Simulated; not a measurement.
The aim was a calculation of C₄H₃O (SMILES [c-]1ccco1), charge -1, singlet, geometry from GFN2-xTB (a gas-phase anion, which may not be bound at this level) with CCSD/STO-3G.

The program was given this input:
Input:
```yaml
crystal:
  periodic: [false, false, false]
  atoms:
    - {symbol: O, position_ang: [-0.00434124, 0.04793050, 1.16904018]}
    - {symbol: C, position_ang: [0.01699507, 1.22054995, 0.39478422]}
    - {symbol: C, position_ang: [-0.01760528, -1.04457952, 0.36698234]}
    - {symbol: C, position_ang: [0.01553600, 0.75294446, -0.91996930]}
    - {symbol: C, position_ang: [-0.00610386, -0.66403323, -0.93846348]}
    - {symbol: H, position_ang: [-0.03459745, -2.01935969, 0.83917224]}
    - {symbol: H, position_ang: [0.02893664, 1.37399554, -1.81376634]}
    - {symbol: H, position_ang: [-0.01254091, -1.32736979, -1.79773000]}
basis:
  gaussian:
    orbitals: STO-3G
total_charge: -1
magnetization: {spin_polarized: false}
correlation: {method: ccsdt_}
```

The log (banner, timings and long lists left out):

```
Error: YAML parse error: error: line 17 column 23: unknown variant `ccsdt_`, expected one of mp2, rpa, ccsd, ccsd_t, bccd, bccd_t, ccsdt, ccsdt_q, ccsdt_q_b, ccsdtq, fci, sc_nevpt2, fic_nevpt4_sd, fic_mrcisd_q, fic_mrcisd_q_relaxed
  --> <input>:17:23
   |
15 | total_charge: -1
16 | magnetization: {spin_polarized: false}
17 | correlation: {method: ccsdt_}
   |                       ^ unknown variant `ccsdt_`, expected one of mp2, rpa, ccsd, ccsd_t, bccd, bccd_t, ccsdt, ccsdt_q, ccsdt_q_b, ccsdtq, fci, sc_nevpt2, fic_nevpt4_sd, fic_mrcisd_q, fic_mrcisd_q_relaxed
```

Diagnose this run.

The method name is mistyped: `ccsdt_` is not among the names the program accepts. The program stops before any SCF cycle: `Error: YAML parse error: error: line 17 column 23: unknown variant 'ccsdt_', expected one of mp2, rpa, ccsd, ccsd_t, bccd, bccd_t, ccsdt, ccsdt_q, ccsdt_q_b, ccsdtq, fci, sc_nevpt2, fic_nevpt4_sd, fic_mrcisd_q, fic_mrcisd_q_relaxed`. Mend: ccsd.
```diff
 magnetization: {spin_polarized: false}
-correlation: {method: ccsdt_}
+correlation: {method: ccsd}
```
The mended run converges to -225.27045 Eh, with 5 core orbitals frozen and a restricted Hartree–Fock reference (which unrestricted orbitals would lower).
